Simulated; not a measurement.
Results of a calculation; reference values are marked as such.
B I, configuration [He] 2s2 2p1 (the NIST ground configuration). Level of theory: Dirac Kohn-Sham, PBEsol, spin-unpolarised, spherical densities, finite nucleus; open shells fill j = l - 1/2 first; Fermi nuclear charge, rms radius 2.406 fm (a radial shooting solver on a logarithmic mesh with Libxc functionals).

Normalised radial functions P(r) = r R(r) (large component), r in bohr:

r,1s1/2,2p1/2
0.03278,0.5783,0.0034
0.04068,0.6899,0.0052
0.05008,0.8105,0.0076
0.06216,0.9475,0.0114
0.07715,1.0919,0.0170
0.09575,1.2368,0.0250
0.1188,1.3714,0.0365
0.1475,1.4814,0.0527
0.183,1.5502,0.0751
0.2254,1.5614,0.1040
0.2797,1.5022,0.1432
0.3471,1.3651,0.1930
0.4308,1.1572,0.2537
0.5347,0.9012,0.3241
0.6636,0.6331,0.4011
0.8236,0.3926,0.4795
1.014,0.2155,0.5495
1.259,0.0966,0.6036
1.562,0.0346,0.6260
1.939,0.0094,0.6076
2.406,0.0018,0.5471
2.986,0.0002,0.4520
3.706,0.0000,0.3387
4.563,0.0000,0.2320
5.663,0.0000,0.1389
7.028,0.0000,0.0716
8.723,0.0000,0.0306

1s1/2: eigenvalue -179.54 eV, 0 radial nodes, <r> = 0.330 bohr, 90 % of the charge inside 0.594 bohr. 2p1/2: eigenvalue -3.556 eV, 0 radial nodes, <r> = 2.30 bohr, 90 % of the charge inside 3.96 bohr.

Cost: the calculation behind this took 0.05 s of wall time on one thread (processor not recorded).
